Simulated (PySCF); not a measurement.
Vertical excitation energies

Compound: C₇H₅FO.
Numbering: `[O:1]=[CH:2][c:3]1[cH:4][cH:5][c:6]([F:7])[cH:8][cH:9]1` (hydrogens: H10 on C2; H11 on C4; H12 on C5; H13 on C8; H14 on C9)

Computed, not measured: TDDFT CAM-B3LYP/def2-SVPD, vertical, gas phase, core orbitals frozen in the response (PySCF). One conformer (not necessarily the lowest) at the PBE0-D3(BJ)/def2-SVP geometry, without solvent, vibrations or thermal averaging. Torsions of this conformer, `[O:1]=[CH:2][c:3]1[cH:4][cH:5][c:6]([F:7])[cH:8][cH:9]1`: O1–C2–C3–C4 -1°.

Task: What does the calculation give for the low-lying excited states?

Result: 

```csv
state,E (eV),ν̃ (cm⁻¹),f,|μ| (D),symmetry,"main configurations (H = HOMO, L = LUMO)"
S1,3.94,31780,0.0002,0.12,–,"H-1→L (89%), H-1→L+4 (10%)"
S2,5.11,41250,0.0052,0.52,A′,"H-2→L (60%), H→L+1 (37%)"
S3,5.33,43020,0.262,3.60,A′,H→L (91%)
S4,6.43,51840,0.277,3.37,A′,"H→L+1 (57%), H-2→L (38%)"
S5,6.48,52280,0.0001,0.07,–,H-1→L+1 (98%)
S6,6.79,54740,0.470,4.27,A′,H-2→L+1 (85%)
S7,7.23,58310,0.0000,0.03,–,H-3→L (92%)
S8,7.50,60490,0.0022,0.28,A″,"H→L+2 (46%), H-1→L+4 (37%)"
S9,7.52,60640,0.0002,0.07,–,"H→L+2 (42%), H-1→L+4 (40%)"
S10,7.66,61750,0.034,1.08,A′,"H-1→L+2 (60%), H-1→L+6 (18%), H-1→L+5 (8%)"
```

Triplets (Tamm–Dancoff): T1 3.42 eV, H-1→L (86%), H-1→L+4 (12%); T2 3.60 eV, H→L (84%), H-2→L+1 (9%); T3 4.50 eV, H-2→L (72%), H→L+1 (15%); T4 4.63 eV, H-2→L+1 (81%), H→L (9%).

The lowest singlet lies at 3.94 eV (315 nm, ultraviolet) and is dark (f under 0.0005); its leading configuration is HOMO-1→LUMO (89%). The strongest level in the table is S6 at 6.79 eV (183 nm, f = 0.470). Löwdin shares by element: HOMO carbon 52% or more, fluorine 10% (atoms not listed hold the other 39%); LUMO carbon 45% or more, oxygen 19% (atoms not listed hold the other 36%). Of the 10 states listed, 4 reach f = 0.01 and 4 stay under 0.0005. The oscillator strengths of these states sum to 1.050; summed over the whole spectrum of an exact calculation they would give the number of electrons, 64 (Thomas–Reiche–Kuhn). Weighted by f, the mean energy of these states is 6.35 eV. The vertical ionisation energy (ΔSCF) is 9.66 eV, 2.01 eV above S10. Symmetry labels in Cs follow from the direction of the transition dipole and are given only for states with f of 0.002 or more. Only the lowest 10 singlets were computed, as vertical energies without vibronic structure.

The TDDFT CAM-B3LYP/def2-SVPD run behind this (14 atoms in its input) needed 5 min of wall time on one thread (processor not recorded).
